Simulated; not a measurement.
Co III, configuration [Ne] 3s2 3p5 3d7 4s1 (not the ground configuration).

Calculated with a radial shooting solver on a logarithmic mesh with Libxc functionals: Dirac Kohn-Sham, BP86, spin-unpolarised, spherical densities, finite nucleus; open shells fill j = l - 1/2 first; Fermi nuclear charge, rms radius 3.7875 fm.

Energy parts (hartree):
total: -1390.26076
kinetic: 1411.24522
electron-nucleus: -3308.92826
Hartree: 566.30663
exchange-correlation: -58.88436

Orbitals (lengths in bohr, moments of r in powers of bohr; r(max) is where P^2 peaks; r(90%) holds 90 % of the orbital's charge):
| orbital | occ. | eigenvalue (hartree) | r(90%) | <1/r> | <r^2> | r(max) |
|---|---|---|---|---|---|---|
| 1s1/2 | 2 | -280.2500 | 0.100 | 27.04 | 0.004244 | 0.03677 |
| 2s1/2 | 2 | -34.11232 | 0.396 | 5.842 | 0.07691 | 0.2131 |
| 2p1/2 | 2 | -29.74606 | 0.365 | 5.791 | 0.06098 | 0.1701 |
| 2p3/2 | 4 | -29.19989 | 0.369 | 5.680 | 0.06257 | 0.1727 |
| 3s1/2 | 2 | -4.77346 | 1.15 | 1.852 | 0.6793 | 0.6666 |
| 3p1/2 | 2 | -3.46231 | 1.23 | 1.728 | 0.7502 | 0.6701 |
| 3p3/2 | 3 | -3.39238 | 1.24 | 1.702 | 0.7674 | 0.6774 |
| 3d3/2 | 4 | -1.26878 | 1.61 | 1.382 | 1.146 | 0.6524 |
| 3d5/2 | 3 | -1.26070 | 1.62 | 1.375 | 1.156 | 0.6548 |
| 4s1/2 | 1 | -0.86364 | 3.38 | 0.5696 | 6.008 | 2.013 |

The highest occupied level is 4s1/2 at -23.501 eV. The density falls to 0.001 e/bohr^3 at r = 3.50 bohr.

The calculation behind this needed 0.05 s of wall time on one thread (processor not recorded).
